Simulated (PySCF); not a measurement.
HS2, charge -1, singlet, geometry from GFN2-xTB (a state made from the parent by changing its charge); PySCF with BLYP/pcseg-1.

The PySCF input:
```python
from pyscf import gto, scf, dft

mol = gto.Mole()
mol.atom = '''
    S     0.94876560   -0.46405471   -0.02036612
    S    -0.84298599    0.49843737    0.01866237
    H    -1.69247382   -0.55012270    0.02725995
'''
mol.basis = 'pcseg-1'
mol.charge = -1
mol.verbose = 4
mol.build()

mf = dft.RKS(mol)
mf.xc = 'blyp'
mf.diis = False
mf.damp = 0.3
mf.diis_start_cycle = 200
mf.max_cycle = 150
mf.kernel()
```

What the program printed (banner, timings and long lists left out):

```
PySCF version 2.14.0

[INPUT] verbose = 4
[INPUT] num. atoms = 3
[INPUT] num. electrons = 34
[INPUT] charge = -1
[INPUT] spin (= nelec alpha-beta = 2S) = 0
[INPUT] symmetry False subgroup None
[INPUT] Mole.unit = angstrom
[INPUT] Symbol           X                Y                Z      unit          X                Y                Z       unit  Magmom
[...]
nuclear repulsion = 76.0707399301236
number of shells = 8
number of NR pGTOs = 95
number of NR cGTOs = 41
basis = pcseg-1
ecp = {}

******** <class 'pyscf.dft.rks.RKS'> ********
method = RKS
initial guess = minao
damping factor = 0.3
level_shift factor = 0
DIIS disabled
SCF conv_tol = 1e-09
SCF conv_tol_grad = None
SCF max_cycles = 150
direct_scf = True
direct_scf_tol = 1e-13
XC library pyscf.dft.libxc version 7.1.2
    S. Lehtola, C. Steigemann, M. J. T. Oliveira, and M. A. L. Marques,  SoftwareX 7, 1–5 (2018)
XC functionals = blyp
    A. D. Becke,  Phys. Rev. A 38, 3098 (1988)
    C. Lee, W. Yang, and R. G. Parr,  Phys. Rev. B 37, 785 (1988)
    B. Miehlich, A. Savin, H. Stoll, and H. Preuss,  Chem. Phys. Lett. 157, 200 (1989)
radial grids:
    Treutler-Ahlrichs [JCP 102, 346 (1995); DOI:10.1063/1.469408] (M4) radial grids

becke partition: Becke, JCP 88, 2547 (1988); DOI:10.1063/1.454033
pruning grids: <function nwchem_prune>
grids dens level: 3
symmetrized grids: False
atomic radii adjust function: <function treutler_atomic_radii_adjust>
small_rho_cutoff = 0
Set gradient conv threshold to 3.16228e-05
Initial guess from minao.
tot grids = 47568
init E= -797.036373591254
[...]
cycle= 1 E= -796.92699575221  delta_E= 0.109  |g|= 0.376  |ddm|= 2.14
[...]
cycle= 2 E= -796.951842635469  delta_E= -0.0248  |g|= 0.322  |ddm|= 1.53
[...]
cycle= 3 E= -796.95588689345  delta_E= -0.00404  |g|= 0.296  |ddm|= 1.23
[...]
cycle= 4 E= -796.952043704945  delta_E= 0.00384  |g|= 0.314  |ddm|= 1.23
[...]
cycle= 5 E= -796.947233720038  delta_E= 0.00481  |g|= 0.335  |ddm|= 1.27
[...]
cycle= 6 E= -796.934931399081  delta_E= 0.0123  |g|= 0.38  |ddm|=  1.4
[...]
cycle= 7 E= -796.924318431166  delta_E= 0.0106  |g|= 0.418  |ddm|= 1.52
[...]
cycle= 8 E= -796.899304362157  delta_E= 0.025  |g|= 0.489  |ddm|= 1.77
[...]
cycle= 9 E= -796.880674813693  delta_E= 0.0186  |g|= 0.54  |ddm|= 1.95
[...]
cycle= 10 E= -796.823494633136  delta_E= 0.0572  |g|= 0.66  |ddm|= 2.41
[...]
cycle= 11 E= -796.789110642106  delta_E= 0.0344  |g|= 0.729  |ddm|= 2.68
[...]
cycle= 12 E= -796.591231943475  delta_E= 0.198  |g|= 1.01  |ddm|=  3.9
[...]
[...]
[...]
cycle= 120 E= -783.857022265385  delta_E= -2.33  |g|= 3.53  |ddm|=   16
[...]
cycle= 121 E= -781.52740543414  delta_E= 2.33  |g|= 4.56  |ddm|=   16
[...]
cycle= 122 E= -783.817000294116  delta_E= -2.29  |g|= 3.55  |ddm|=   16
[...]
cycle= 123 E= -781.522586770165  delta_E= 2.29  |g|= 4.57  |ddm|= 15.9
[...]
cycle= 124 E= -783.856731812826  delta_E= -2.33  |g|= 3.53  |ddm|=   16
[...]
cycle= 125 E= -781.527319025885  delta_E= 2.33  |g|= 4.56  |ddm|=   16
[...]
cycle= 126 E= -783.817616913587  delta_E= -2.29  |g|= 3.55  |ddm|=   16
[...]
cycle= 127 E= -781.522238276226  delta_E=  2.3  |g|= 4.57  |ddm|= 15.9
[...]
cycle= 128 E= -783.856394308224  delta_E= -2.33  |g|= 3.53  |ddm|=   16
[...]
cycle= 129 E= -781.527245027409  delta_E= 2.33  |g|= 4.56  |ddm|=   16
[...]
cycle= 130 E= -783.818418384111  delta_E= -2.29  |g|= 3.55  |ddm|=   16
[...]
cycle= 131 E= -781.521774420099  delta_E=  2.3  |g|= 4.57  |ddm|= 15.9
[...]
cycle= 132 E= -783.855879883655  delta_E= -2.33  |g|= 3.53  |ddm|=   16
[...]
cycle= 133 E= -781.527052403814  delta_E= 2.33  |g|= 4.56  |ddm|=   16
[...]
cycle= 134 E= -783.819410956564  delta_E= -2.29  |g|= 3.55  |ddm|=   16
[...]
cycle= 135 E= -781.52121444927  delta_E=  2.3  |g|= 4.57  |ddm|= 15.9
[...]
cycle= 136 E= -783.855185646754  delta_E= -2.33  |g|= 3.53  |ddm|=   16
[...]
cycle= 137 E= -781.526741981132  delta_E= 2.33  |g|= 4.56  |ddm|=   16
[...]
cycle= 138 E= -783.82061773693  delta_E= -2.29  |g|= 3.55  |ddm|=   16
[...]
cycle= 139 E= -781.520585706987  delta_E=  2.3  |g|= 4.57  |ddm|= 15.9
[...]
cycle= 140 E= -783.854376933674  delta_E= -2.33  |g|= 3.53  |ddm|=   16
[...]
cycle= 141 E= -781.526390321414  delta_E= 2.33  |g|= 4.56  |ddm|=   16
[...]
cycle= 142 E= -783.82203345466  delta_E= -2.3  |g|= 3.55  |ddm|=   16
[...]
cycle= 143 E= -781.519905474567  delta_E=  2.3  |g|= 4.57  |ddm|= 15.9
[...]
cycle= 144 E= -783.853414647068  delta_E= -2.33  |g|= 3.53  |ddm|=   16
[...]
cycle= 145 E= -781.525973837621  delta_E= 2.33  |g|= 4.56  |ddm|=   16
[...]
cycle= 146 E= -783.823622988753  delta_E= -2.3  |g|= 3.55  |ddm|=   16
[...]
cycle= 147 E= -781.519240080682  delta_E=  2.3  |g|= 4.57  |ddm|= 15.9
[...]
cycle= 148 E= -783.852300789521  delta_E= -2.33  |g|= 3.53  |ddm|=   16
[...]
cycle= 149 E= -781.52546255487  delta_E= 2.33  |g|= 4.56  |ddm|=   16
[...]
cycle= 150 E= -783.825316681051  delta_E= -2.3  |g|= 3.55  |ddm|=   16
SCF not converged.
SCF energy = -783.825316681051
```

Convergence was not reached.
